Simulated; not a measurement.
The numbers below are computed, except where a source is named.
Species: Cd+. Configuration: [Kr] 4d10 5p1 (not the ground configuration).

Code: a radial shooting solver on a logarithmic mesh with Libxc functionals. Model: scalar-relativistic Kohn-Sham, r2SCAN, spin-unpolarised, spherical densities, finite nucleus; meta-GGA in the generalised Kohn-Sham scheme; Fermi nuclear charge, rms radius 4.6087 fm.

Energy parts (eV):
| part | energy |
|---|---|
| total | -152240.818 |
| kinetic | 158418.756 |
| electron-nucleus | -367605.919 |
| Hartree | 61152.658 |
| exchange-correlation | -4206.313 |

Orbitals (lengths in bohr, moments of r in powers of bohr; r(90%) holds 90 % of the orbital's charge):
| orbital | occ. | eigenvalue (eV) | <r^2> | r(90%) | <r> |
|---|---|---|---|---|---|
| 1s | 2 | -26586.59 | 0.001250 | 0.0546 | 0.03040 |
| 2s | 2 | -3970.469 | 0.02042 | 0.203 | 0.1316 |
| 2p | 6 | -3560.818 | 0.01611 | 0.187 | 0.1149 |
| 3s | 2 | -754.4756 | 0.1462 | 0.526 | 0.3575 |
| 3p | 6 | -619.0398 | 0.1476 | 0.536 | 0.3565 |
| 3d | 10 | -407.5592 | 0.1333 | 0.528 | 0.3347 |
| 4s | 2 | -119.4165 | 0.8814 | 1.28 | 0.8823 |
| 4p | 6 | -79.5788 | 1.060 | 1.42 | 0.9623 |
| 4d | 10 | -22.5564 | 1.905 | 1.99 | 1.258 |
| 5s | 0 | -13.7487 | 7.968 | 3.93 | 2.643 |
| 5p | 1 | -7.8978 | 13.59 | 5.17 | 3.445 |

The highest occupied level is 5p at -7.898 eV. The configuration is held as typed, so some empty levels lie below it. Summed over all electrons, <r^2> = 43.41 bohr^2, which gives a Langevin (diamagnetic) susceptibility term of -34.4 x 10^-6 cm^3/mol. The density falls to 0.001 e/bohr^3 at r = 4.22 bohr. The electron density at the nucleus is 1.636e+05 e/bohr^3 (large components only).

Timing: the run behind this took 0.12 s (wall time) on one thread (processor not recorded).
